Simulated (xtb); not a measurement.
C₆H₁₆NSi, charge +1, singlet, geometry from GFN2-xTB (a state made from the parent by changing its charge). Base run: xtb with GFN2-xTB.

Input for xtb:
```
$ xtb mol.xyz --gfn 2 --chrg 1 --json

# file mol.xyz
24

C      1.85016036     0.15275445    -1.53830907
C      1.18570532    -0.66137426    -0.43372708
C      2.17912250    -1.01257269     0.66435086
N      0.00239877     0.07577336     0.07168549
Si     0.07996878     1.20466011     1.30283793
C     -1.25109522    -0.29151950    -0.62876994
C     -1.90047098    -1.46938359     0.08974404
C     -2.22240120     0.87240290    -0.75807994
H      1.14475133     0.39315141    -2.32937202
H      2.66688671    -0.41529485    -1.97393857
H      2.25047107     1.08112412    -1.13669582
H      0.80402941    -1.59490161    -0.85620360
H      1.67101491    -1.43339755     1.52932948
H      2.87244641    -1.76064114     0.28815019
H      2.76665916    -0.14945785     0.96814951
H     -1.10762842     1.94874958     1.66226122
H      1.33828527     1.41594549     1.98548576
H     -0.95651973    -0.60103741    -1.63566481
H     -1.21569363    -2.30920528     0.17205928
H     -2.21202995    -1.17696478     1.09009438
H     -2.77587919    -1.79950592    -0.46169301
H     -2.72451172     1.08418402     0.18309408
H     -2.98948585     0.61312260    -1.48352182
H     -1.71527500     1.76663014    -1.11431718
```

The base run was repeated with changes; each row names its change, and settings that it needs were set with it.

| change | ΔE vs base (kJ/mol) | HOMO-LUMO gap (eV) | SCF cycles |
|---|---|---|---|
| base | 0.00 | 2.98 | 12 |
| acc = 1000 | 0.00 | 2.98 | 8 |
| etemp = 5000 | -6.76 | 3.08 | 12 |
| etemp = 1000 | 0.00 | 2.98 | 12 |
| acc = 30 | 0.00 | 2.98 | 9 |
| gbsa = methanol | (withheld) | 3.08 | 13 |

Problem. Fill in the missing entries.

Solution. 
- gbsa = methanol, ΔE vs base (kJ/mol): -198.8

ALPB and GBSA are two models with their own fitted parameters for each solvent, which aren't always the measured dielectric constant.
